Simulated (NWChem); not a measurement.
System: BH2OCl2F; SMILES of its parts FB(Cl)Cl.O

```xyz
7

B      0.2230     0.0397     0.1830
F      1.1126     0.0326     1.2024
Cl    -0.6757     1.5758    -0.0458
Cl    -0.7559    -1.4971     0.0304
O      1.2441    -0.0979    -1.1475
H      1.1021    -1.0004    -1.4812
H      2.1541    -0.0462    -0.8132
```
Atoms are numbered in this order, from 1.

Results from NWChem. Pople sets run with spherical d functions. All runs use the structure optimised with PBE0/def2-SVP.

Question: Order these runs by computing time, cheapest first, and give rough ratios: B3LYP/6-31G*; B3LYP/6-311++G**; B3LYP/3-21G.

Answer: B3LYP/3-21G (1), B3LYP/6-31G* (3), B3LYP/6-311++G** (10). Ratios are rough, from one shared machine; the cheapest took about 4 core-seconds (a rough figure). What differs between the cheapest and the dearest: highest occupied level (eV) -8.11 → -8.27; orbital gap (eV) 8.23 → 6.77; dipole (D) 5.89 → 4.97.
